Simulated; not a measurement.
## Nudged elastic band run: AlBH₈SSi₂

input.yaml

```yaml
crystal:
  periodic: [false, false, false]
  atoms:
    - { symbol: B, position_ang: [-0.39578, -1.044468, 1.70976] }
    - { symbol: Si, position_ang: [-0.297565, -1.008009, -0.247253] }
    - { symbol: Si, position_ang: [1.828446, -0.358219, -0.78597] }
    - { symbol: S, position_ang: [-1.842522, 0.106978, -1.248141] }
    - { symbol: Al, position_ang: [-1.692602, 2.020383, -0.374571] }
    - { symbol: H, position_ang: [-0.868363, -0.164769, 2.345276] }
    - { symbol: H, position_ang: [0.060609, -1.952173, 2.317799] }
    - { symbol: H, position_ang: [-0.41582, -2.376349, -0.755462] }
    - { symbol: H, position_ang: [2.026059, -0.38124, -2.231673] }
    - { symbol: H, position_ang: [2.114085, 0.996284, -0.326282] }
    - { symbol: H, position_ang: [2.814243, -1.250062, -0.185235] }
    - { symbol: H, position_ang: [-0.608468, 2.330706, 0.637821] }
    - { symbol: H, position_ang: [-2.702022, 3.046237, -0.84127] }
basis:
  gaussian: { orbitals: STO-3G }
hamiltonian:
  xc: revpbe
neb:
  order_check: false
  images: 9
  f_tol: 0.05
  max_iterations: 44
  initial_path: idpp
  final_atoms:
    - { symbol: B, position_ang: [-1.13850439, -0.5504199, 1.17999836] }
    - { symbol: Si, position_ang: [0.19874187, -1.25286301, -0.0314524] }
    - { symbol: Si, position_ang: [2.0792777, -0.3049596, -0.87660418] }
    - { symbol: S, position_ang: [-1.72828318, -0.4247495, -0.72308473] }
    - { symbol: Al, position_ang: [-1.45983989, 1.57726615, 0.14428828] }
    - { symbol: H, position_ang: [-0.89125253, 0.58381944, 1.6217111] }
    - { symbol: H, position_ang: [-1.81455816, -1.16570968, 1.91379047] }
    - { symbol: H, position_ang: [0.11554978, -2.66943242, -0.38324067] }
    - { symbol: H, position_ang: [1.88399952, 0.15581864, -2.24796639] }
    - { symbol: H, position_ang: [2.52668779, 0.82913454, -0.07782103] }
    - { symbol: H, position_ang: [3.14526728, -1.3002259, -0.88719322] }
    - { symbol: H, position_ang: [-0.14340542, 2.24866013, -0.16319572] }
    - { symbol: H, position_ang: [-2.75338037, 2.23896009, 0.54556913] }
```

Command:

```bash
$ dft run input.yaml --threads 1 --pin off --max-ram 2048MiB --backend cpu --events-out ev --progress --plain --runs-dir out
```

Output, in part (warnings, iteration lines, the closing report on the highest movable image, with atoms numbered from 0):

```
NEB end point (image 0): max|allowed force component| = 1.368e-2 eV/Å (the criterion of neb.relax_end_points is 1.000e-2)
NEB end point (image 10): max|allowed force component| = 1.035e-2 eV/Å (the criterion of neb.relax_end_points is 1.000e-2)
NEB iter   1: max|band force component| = 1.242e0 eV/Å  barrier→ = 0.3082 eV  barrier← = 1.6698 eV  Δτ_max = 0.2000 Å  (245 SCF iters)
NEB iter   2: max|band force component| = 1.399e0 eV/Å  barrier→ = 0.1459 eV  barrier← = 1.5076 eV  Δτ_max = 0.1005 Å  (218 SCF iters)
NEB iter   3: max|band force component| = 5.913e-1 eV/Å  barrier→ = 0.0605 eV  barrier← = 1.4222 eV  Δτ_max = 0.1997 Å  (206 SCF iters)
NEB iter   4: max|band force component| = 1.725e0 eV/Å  barrier→ = 0.0534 eV  barrier← = 1.4151 eV  Δτ_max = 0.1005 Å  (210 SCF iters)
NEB iter   5: max|band force component| = 4.987e-1 eV/Å  barrier→ = 0.0363 eV  barrier← = 1.3979 eV  CI = image 3  Δτ_max = 0.1536 Å  (202 SCF iters)
NEB iter   6: max|band force component| = 2.884e-1 eV/Å  barrier→ = 0.0378 eV  barrier← = 1.3994 eV  CI = image 3  Δτ_max = 0.1541 Å  (209 SCF iters)
NEB iter   7: max|band force component| = 3.525e-1 eV/Å  barrier→ = 0.0240 eV  barrier← = 1.3857 eV  CI = image 3  Δτ_max = 0.0774 Å  (205 SCF iters)
NEB iter   8: max|band force component| = 1.443e-1 eV/Å  barrier→ = 0.0185 eV  barrier← = 1.3801 eV  CI = image 3  Δτ_max = 0.1219 Å  (195 SCF iters)
NEB iter   9: max|band force component| = 2.064e-1 eV/Å  barrier→ = 0.0142 eV  barrier← = 1.3758 eV  CI = image 3  Δτ_max = 0.0513 Å  (198 SCF iters)
NEB iter  10: max|band force component| = 1.098e-1 eV/Å  barrier→ = 0.0143 eV  barrier← = 1.3759 eV  CI = image 3  Δτ_max = 0.0327 Å  (196 SCF iters)
NEB iter  11: max|band force component| = 1.126e-1 eV/Å  barrier→ = 0.0144 eV  barrier← = 1.3761 eV  CI = image 3  Δτ_max = 0.0163 Å  (190 SCF iters)
NEB iter  12: max|band force component| = 3.268e-2 eV/Å  barrier→ = 0.0137 eV  barrier← = 1.3753 eV  CI = image 3  Δτ_max = 0.0210 Å  (358 SCF iters)
NEB iter  13: max|band force component| = 4.138e-2 eV/Å  barrier→ = 0.0138 eV  barrier← = 1.3755 eV  CI = image 3  Δτ_max = 0.0000 Å  (43 SCF iters)
Total energy: -33597.15970898 eV, -1234.6728463322 hartree
Atom 0 at    -0.570878    -1.024648     1.695599 Å, force     0.000635     0.001269    -0.006026 eV/Å
Atom 1 at    -0.170943    -1.068764    -0.221487 Å, force     0.010576    -0.002372     0.009624 eV/Å
Atom 2 at     1.926535    -0.306695    -0.696246 Å, force    -0.003297     0.010909    -0.004263 eV/Å
Atom 3 at    -1.775529    -0.019225    -1.216884 Å, force    -0.012693    -0.009991     0.010523 eV/Å
Atom 4 at    -1.660977     1.951278    -0.463714 Å, force     0.038086     0.013726    -0.038874 eV/Å
Atom 5 at    -0.684908     0.005758     2.267506 Å, force    -0.001035    -0.000353     0.000950 eV/Å
Atom 6 at    -0.773701    -2.005294     2.326110 Å, force    -0.004786    -0.003348    -0.000493 eV/Å
Atom 7 at    -0.246705    -2.433120    -0.743893 Å, force    -0.006793     0.000947    -0.001881 eV/Å
Atom 8 at     2.120695    -0.168695    -2.135959 Å, force     0.003045    -0.002243    -0.000697 eV/Å
Atom 9 at     2.188116     0.994770    -0.092562 Å, force     0.000266     0.001474    -0.002371 eV/Å
Atom 10 at     2.934629    -1.237063    -0.199591 Å, force    -0.001880    -0.000512     0.003449 eV/Å
Atom 11 at    -0.549439     2.372055     0.474711 Å, force    -0.010028    -0.003758     0.013777 eV/Å
Atom 12 at    -2.716595     2.904942    -0.978791 Å, force    -0.012095    -0.005749     0.016282 eV/Å
Dipole moment:     0.086023     0.093970     0.001733 e Å
```

The run converged. The band force fell under the threshold earlier too, but the program's further tests of the path sent the band on. A vibrational analysis at the climbing image gives one clearly imaginary mode, 114i cm⁻¹: a first-order saddle point. Limits of this set-up: minimal basis.

Final band (atoms are numbered from 1 in the order of the input):

| image | path coordinate (Å) | energy (eV) | B1–S4 (Å) | dihedral H6–B1–Si2–Si3 (°) |
| --- | --- | --- | --- | --- |
| 0 | 0.00 | 0.000 | 3.49 | 99 |
| 1 | 0.33 | 0.003 | 3.46 | 89 |
| 2 | 0.65 | 0.011 | 3.40 | 78 |
| 3 | 0.98 | 0.014 | 3.31 | 68 |
| 4 | 1.57 | -0.027 | 2.99 | 51 |
| 5 | 2.17 | -0.370 | 2.42 | 26 |
| 6 | 2.76 | -0.858 | 2.04 | -1 |
| 7 | 3.36 | -0.955 | 2.03 | -6 |
| 8 | 3.96 | -1.145 | 2.02 | -6 |
| 9 | 4.55 | -1.348 | 2.00 | -6 |
| 10 | 5.15 | -1.362 | 2.00 | -4 |

The run took 6.2 min on 1 thread of Arm Neoverse V1, with other jobs on the host, peak memory 0.11 GiB.
